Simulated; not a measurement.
`BCC(C)N` + `C=C(F)[SiH3]` → `B/C=C(\F)[SiH3]` + `CC(C)N`  (formal exchange of groups at a B–C bond)

Computed with an electronic-structure code on PBE0-D4/def2-TZVP structures; ΔE is electronic, products minus reactants. CCSD(T)/CBS adds triple-zeta CCSD(T) − MP2 to the extrapolated MP2 energy (def2 sets, frozen cores). Functionals use def2-TZVPP. Each species was taken in one conformer, which may not be the lowest.

`BCC(C)N`:

Cartesian coordinates in Å:
```
B -1.663 -1.319 -0.300
C -0.265 -1.004 0.282
C 0.526 0.150 -0.312
C -0.135 1.484 0.017
N 1.917 0.056 0.119
H -2.016 -0.871 -1.356
H -2.398 -2.075 0.271
H -0.288 -0.938 1.379
H 0.287 -1.946 0.095
H 0.527 0.029 -1.402
H 0.427 2.318 -0.413
H -0.181 1.632 1.101
H -1.156 1.533 -0.374
H 2.452 0.839 -0.239
H 1.966 0.112 1.131
```

`C=C(F)[SiH3]`:

```xyz
9

C    -0.400    1.382   -0.643
C    -0.293    0.063   -0.607
F    -0.743   -0.662   -1.657
Si    0.438   -0.965    0.782
H    -0.840    1.893   -1.493
H    -0.044    1.972    0.190
H     0.880   -0.031    1.847
H    -0.588   -1.900    1.309
H     1.590   -1.751    0.273
```

`B/C=C(\F)[SiH3]`:

```xyz
11

B    -1.050   -1.968    0.685
C    -0.745   -0.503    0.351
C     0.418   -0.057   -0.146
F     1.423   -0.912   -0.388
Si    0.862    1.728   -0.579
H    -2.121   -2.265    1.125
H    -0.229   -2.817    0.510
H    -1.487    0.276    0.507
H     1.206    1.802   -2.021
H    -0.314    2.576   -0.272
H     2.036    2.141    0.229
```

`CC(C)N`:

Cartesian coordinates in Å:
```
C -0.494 -0.842 -0.988
C -0.132 0.324 -0.087
C -0.166 -0.075 1.377
N 1.214 0.776 -0.420
H -0.471 -0.549 -2.041
H 0.218 -1.660 -0.848
H -1.499 -1.210 -0.766
H -0.886 1.116 -0.239
H -1.162 -0.421 1.664
H 0.093 0.769 2.022
H 0.552 -0.877 1.564
H 1.260 1.075 -1.387
H 1.473 1.573 0.149
```

```json
{"level": "r2SCAN", "ΔE (kJ/mol)": "-33.2"}
{"level": "MP2/def2-QZVPP", "ΔE (kJ/mol)": "-31.4"}
```

(1) What does CCSD(T)/CBS give? (Estimate.)

Largest T1 diagnostic among the species: 0.013.

## Answers

(1) The calculation gave: -28.6 kJ/mol. The listed levels differ from it by -4.6, -2.8 kJ/mol.

CCSD(T)/CBS has its own doubt, a few kJ/mol and more with outer-core shells, so smaller differences from it don't rank the levels.

Wall-clock times of runs on species here (9 to 15 atoms): PBE0-D4/def2-TZVPP single point (4 runs), 2.2 to 3.8 s each; PBE0-D4/def2-TZVP relaxation (4 runs), 14 to 33 s each; MP2/def2-QZVPP single point (4 runs), 15 to 43 s each; CCSD(T)/def2-TZVPP single point (4 runs), 56 s to 17 min each; PBE0-D4/def2-TZVP vibrational analysis (2 runs), 94 s to 1.7 min each. They ran on 2 to 4 threads of various Arm Neoverse and Intel Xeon processors. The hosts were shared, and the program was a development build.
